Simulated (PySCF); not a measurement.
A TDDFT job was run through a driver script with this input:

```
{"job": {"kind": "uv", "xc": "PBE0", "basis": "def2-SVPD", "nstates": 8, "ntriplets": 3}, "charge": 0, "multiplicity": 1}
C     -2.195449    -0.065659    -0.130447
C     -0.706013    -0.218933    -0.260634
O     -0.114813    -0.368021    -1.313001
N      0.033865    -0.187789     0.869565
Si     1.750419    -0.363214     0.540564
C      2.291602     1.134437    -0.432147
N      2.635788     2.066968    -0.999791
H     -2.657792    -0.147887    -1.109776
H     -2.425894     0.909089     0.295970
H     -2.594178    -0.835327     0.527735
H     -0.406188    -0.072129     1.767497
H      2.338358    -0.253619     1.878654
H      2.045907    -1.597430    -0.166284
```

Output (SCF cycles cut):

```
converged SCF energy = -591.4164510305

Static polarisability (au): isotropic 73.620, principal 62.260 74.300 84.301

Singlet excitations
state   eV       nm        f      main configurations
  1   5.7393    216.0   0.00014   H->L+1 0.86
  2   6.4077    193.5   0.02351   H->L 0.86
  3   6.6359    186.8   0.00771   H-1->L 0.94
  4   6.9231    179.1   0.00641   H->L+2 0.52, H-1->L+1 0.26, H-2->L 0.12
  5   7.0705    175.4   0.01028   H-2->L 0.68, H->L+2 0.08
  6   7.3623    168.4   0.08145   H-1->L+1 0.32, H-1->L+2 0.30, H->L+2 0.14
  7   7.4324    166.8   0.05570   H-1->L+2 0.56, H-1->L+1 0.11
  8   7.5417    164.4   0.02230   H->L+3 0.40, H-3->L 0.20, H-2->L+2 0.14

Triplet excitations (Tamm-Dancoff, eV): 5.2447 5.6163 5.8513
```

The calculation used TDDFT PBE0/def2-SVPD, vertical, gas phase, core orbitals frozen in the response in PySCF 2.14.0, density-fitted response routines. Geometry: GFN2-xTB, one conformer, isolated molecule.

Question: How much of the mean polarisability do the listed states account for?

Answer: The sum over states Σ f/ΔE² (ΔE in hartree) gives 2.96 au, 4% of the total; the rest comes from higher roots of the same response equations.

Question: Give the energy of state 4 in hartree, cm⁻¹ and kJ/mol.

Answer: 0.25442 hartree, 55839 cm⁻¹, 668.0 kJ/mol.

Question: Give the mean polarisability in Å³.

Answer: 73.62 au × 0.148185 = 10.91 Å³.

Question: How many basis functions and electrons does this run hold?

Answer: 195 basis functions for 60 electrons in 30 doubly occupied orbitals.

Question: What transition dipole goes with state 6?

Answer: |μ|² = 3f / (2ΔE) = 3 × 0.0814 / (2 × 0.2706) ≈ 0.452 au, so |μ| = 1.71 D.

Question: Write the structure that the coordinates describe.

Answer: `CC(N[SiH2]C#N)=O` (C3H6N2OSi), point group C1.

H and L stand for HOMO and LUMO.

Shape of the structure used: `[CH3:1][C:2](=[O:3])[NH:4][SiH2:5][C:6]#[N:7]`: C1–C2–N4–Si5 -179°, C2–N4–Si5–C6 65°.

Cost: the TDDFT PBE0/def2-SVPD run behind this (13 atoms in its input) took 56 s of wall time on one thread of Arm Neoverse N1, with a peak memory of 0.82 GiB. The host was shared with other jobs.
